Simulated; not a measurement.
`FC[SiH2]CF` and `C[SiH2]CF` differ in one atom or group.

PBE0-D4/def2-TZVP geometries, multiplicity 1. Each molecule was computed in one conformer, which needn't be the lowest.

| property | `FC[SiH2]CF` |
| --- | --- |
| size of the dipole moment (ωB97M-V/def2-TZVPP) / D | 1.57 |
| LUMO energy (PBE0/def2-TZVPP) / eV | 0.53 |
| LUMO energy (PBE/def2-TZVPP) / eV | -0.31 |
| HOMO energy (B3LYP/def2-TZVPP) / eV | -8.36 |
| HOMO–LUMO gap (B3LYP/def2-TZVPP) / eV | 8.63 |
| size of the dipole moment (PBE/def2-TZVPP) / D | 1.35 |

(1) What does the change do to each property? (Best estimate.)

Answers

(1) Computed: 
```json
{"property": "size of the dipole moment (ωB97M-V/def2-TZVPP) / D", "`C[SiH2]CF`": "1.45", "shift": "-0.12"}
{"property": "LUMO energy (PBE0/def2-TZVPP) / eV", "`C[SiH2]CF`": "0.74", "shift": "0.21"}
{"property": "LUMO energy (PBE/def2-TZVPP) / eV", "`C[SiH2]CF`": "-0.11", "shift": "0.20"}
{"property": "HOMO energy (B3LYP/def2-TZVPP) / eV", "`C[SiH2]CF`": "-8.24", "shift": "0.12"}
{"property": "HOMO–LUMO gap (B3LYP/def2-TZVPP) / eV", "`C[SiH2]CF`": "8.71", "shift": "0.08"}
{"property": "size of the dipole moment (PBE/def2-TZVPP) / D", "`C[SiH2]CF`": "1.32", "shift": "-0.03"}
```

With PBE0 the HOMO rises by 0.12 eV and the LUMO rises by 0.21 eV, so the gap widens by about 0.09 eV. PBE moves the HOMO by 0.12 eV and ωB97M-V by 0.12 eV. Dipoles are sizes alone; their direction can turn.

B3LYP here is the variant with VWN-RPA as its local correlation; programs differ in this.

Positive LUMOs are unbound, so they and the gaps depend on the basis.

Wall-clock times of runs on species here (11 atoms): PBE0-D4/def2-TZVPP single point (2 runs), 2.1 to 3.8 s each on 2 to 4 threads; B97M-V/def2-TZVPP single point, 13 s on 2 threads; wB97M-V/def2-TZVPP single point (2 runs), 8.5 to 18 s each on 2 to 4 threads; PBE0-D4/def2-TZVP relaxation (2 runs), 19 to 26 s each on 2 to 4 threads; PBE0-D4/def2-TZVP vibrational analysis, 3.1 min on 2 threads. They ran on Arm Neoverse V1 or Arm Neoverse V2. The hosts were shared, so the times are rough. The program was a development build.
